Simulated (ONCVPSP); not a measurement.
Plane-wave convergence, ONCV potential for Rh (Z = 45)

| Item | Value |
| --- | --- |
| Element | rhodium (Rh) |
| Generator | ONCVPSP 4.0.1 |
| Type | optimised norm-conserving Vanderbilt (ONCV) |
| Functional | PBE |
| Relativity | scalar-relativistic |
| Frozen core | [Ar] 3d10 |
| Valence charge | 17 |
| Reference configuration | 4s2 4p6 4d8 5s0.5 5p0.5 |
| Partial waves | 4s+5s: rc 1.95 bohr, ncon 4, nbas 9, qcut 5.3 1/bohr, 2 projectors; 4p+5p: rc 2.20 bohr, ncon 3, nbas 8, qcut 6.6 1/bohr, 2 projectors; 4d: rc 1.35 bohr, ncon 3, nbas 8, qcut 6.7 1/bohr, 2 projectors, debl 3.7 Ha |
| Local potential | polynomial inside 1.15 bohr (lpopt 1, dvloc0 3 Ha) |
| Core correction | Teter function, fcfact 6, rcfact 1.35 |

Question: For each optimised wave give the share of its norm inside rc, the residual kinetic energy above qcut (Ha) and the cutoffs (Ha) for errors of 10, 1, 0.1 and 0.01 mHa per electron.

Answer:

| wave | norm inside rc | residual KE | 10 mHa | 1 mHa | 0.1 mHa | 0.01 mHa |
| --- | --- | --- | --- | --- | --- | --- |
| 4s | 0.989 | 3.8e-06 | 6.3 | 8.2 | 9.8 | 11.7 |
| 5s | 0.118 | 4.4e-05 | 4.7 | 6.6 | 11.6 | 45.5 |
| 4p | 0.987 | 1.7e-07 | 11.6 | 14.6 | 16.9 | 18.8 |
| 5p | 0.045 | 3.2e-08 | 7.3 | 11.2 | 14.4 | 17.1 |
| 4d | 0.458 | 2.1e-03 | 18.9 | 27.3 | 131.2 | 226.0 |
| d projector 2 | 0.084 | 6.4e-03 | 21.2 | 27.8 | 72.2 | 157.6 |

The occupied waves need 27 Ha and 131 Ha for 1 and 0.1 mHa. 1 of 4 tests not solved or not reliable.

The ONCVPSP run behind this took 5.2 s on one thread (processor not recorded).
